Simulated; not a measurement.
Species: the bismuth ion Bi4+. Configuration: [Xe] 4f14 5d10 6s1. All-electron calculation, scalar-relativistic Kohn-Sham, PBE, spin-polarised, spherical densities, finite nucleus; open shells are filled with parallel spins first (spin-orbit coupling, left out, can overturn this in heavy ions); Fermi nuclear charge, rms radius 5.5211 fm. Program: a radial shooting solver on a logarithmic mesh with Libxc functionals.

Unscreened Slater integrals over Kohn-Sham orbitals (hartree). They are taken over the spin-up orbitals. Empty in this configuration: 6p.

| integral | value |
|---|---|
| F0(6s,6s) | 0.46078 |
| F0(6s,5d) | 0.53818 |
| G2(6s,5d) | 0.11472 |
| F0(6s,5p) | 0.56096 |
| G1(6s,5p) | 0.047753 |
| F0(6s,4f) | 0.60256 |
| G3(6s,4f) | 0.019446 |
| F0(6s,6p) | 0.41496 |
| G1(6s,6p) | 0.26364 |
| F0(5d,5d) | 0.74622 |
| F2(5d,5d) | 0.39314 |
| F4(5d,5d) | 0.26378 |
| F0(5d,5p) | 0.82751 |
| F2(5d,5p) | 0.42192 |
| G1(5d,5p) | 0.51637 |
| G3(5d,5p) | 0.32233 |
| F0(5d,4f) | 0.95676 |
| F2(5d,4f) | 0.23582 |
| F4(5d,4f) | 0.11119 |
| G1(5d,4f) | 0.070750 |
| G3(5d,4f) | 0.070467 |
| G5(5d,4f) | 0.057562 |
| F0(5d,6p) | 0.46280 |
| F2(5d,6p) | 0.16048 |
| G1(5d,6p) | 0.061490 |
| G3(5d,6p) | 0.054377 |
| F0(5p,5p) | 0.94918 |
| F2(5p,5p) | 0.51255 |
| F0(5p,4f) | 1.1713 |
| F2(5p,4f) | 0.36166 |
| G2(5p,4f) | 0.12517 |
| G4(5p,4f) | 0.10964 |
| F0(5p,6p) | 0.47766 |
| F2(5p,6p) | 0.12758 |
| G0(5p,6p) | 0.023183 |
| G2(5p,6p) | 0.031773 |
| F0(4f,4f) | 2.0674 |
| F2(4f,4f) | 1.0429 |
| F4(4f,4f) | 0.66784 |
| F6(4f,4f) | 0.48453 |
| F0(4f,6p) | 0.50646 |
| F2(4f,6p) | 0.060371 |
| G2(4f,6p) | 0.014011 |
| G4(4f,6p) | 0.013305 |
| F0(6p,6p) | 0.38350 |
| F2(6p,6p) | 0.21200 |

Cost: the run behind this took 14 s on one thread (processor not recorded).
